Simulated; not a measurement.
The americium ion Am3+, configuration [Rn] 5f6. Method: scalar-relativistic Kohn-Sham, LDA (Slater exchange, Perdew-Wang correlation), spin-polarised, spherical densities, point nucleus; open shells are filled with parallel spins first (spin-orbit coupling, left out, can overturn this in heavy ions); computed with a radial shooting solver on a logarithmic mesh with Libxc functionals.

Normalised radial functions P(r) = r R(r), r in bohr:

| r | 5f up |
|---|---|
| 0.002289 | 0.0000 |
| 0.002644 | 0.0000 |
| 0.003078 | 0.0000 |
| 0.003555 | 0.0000 |
| 0.004105 | 0.0000 |
| 0.004779 | 0.0000 |
| 0.005519 | 0.0000 |
| 0.006374 | 0.0000 |
| 0.007361 | 0.0001 |
| 0.00857 | 0.0001 |
| 0.009897 | 0.0002 |
| 0.01143 | 0.0003 |
| 0.01331 | 0.0004 |
| 0.01537 | 0.0007 |
| 0.01775 | 0.0012 |
| 0.02066 | 0.0020 |
| 0.02386 | 0.0033 |
| 0.02756 | 0.0054 |
| 0.03182 | 0.0086 |
| 0.03705 | 0.0139 |
| 0.04279 | 0.0216 |
| 0.04941 | 0.0331 |
| 0.05753 | 0.0509 |
| 0.06644 | 0.0748 |
| 0.07673 | 0.1074 |
| 0.08932 | 0.1528 |
| 0.1032 | 0.2066 |
| 0.1191 | 0.2697 |
| 0.1376 | 0.3384 |
| 0.1602 | 0.4089 |
| 0.185 | 0.4624 |
| 0.2136 | 0.4894 |
| 0.2487 | 0.4735 |
| 0.2872 | 0.4045 |
| 0.3317 | 0.2778 |
| 0.3862 | 0.0858 |
| 0.446 | -0.1370 |
| 0.515 | -0.3759 |
| 0.5948 | -0.6024 |
| 0.6925 | -0.7969 |
| 0.7997 | -0.9171 |
| 0.9236 | -0.9656 |
| 1.075 | -0.9428 |
| 1.242 | -0.8647 |
| 1.434 | -0.7499 |
| 1.669 | -0.6093 |
| 1.928 | -0.4742 |
| 2.227 | -0.3492 |
| 2.572 | -0.2416 |
| 2.994 | -0.1514 |
| 3.457 | -0.0890 |
| 3.993 | -0.0473 |
| 4.648 | -0.0214 |
| 5.368 | -0.0088 |

5f up: eigenvalue -31.051 eV, 1 radial node at r = 0.409 bohr, <r> = 1.23 bohr, 90 % of the charge inside 1.96 bohr.

Time and hardware: the run behind this took 0.36 s of wall time on one thread (processor not recorded).
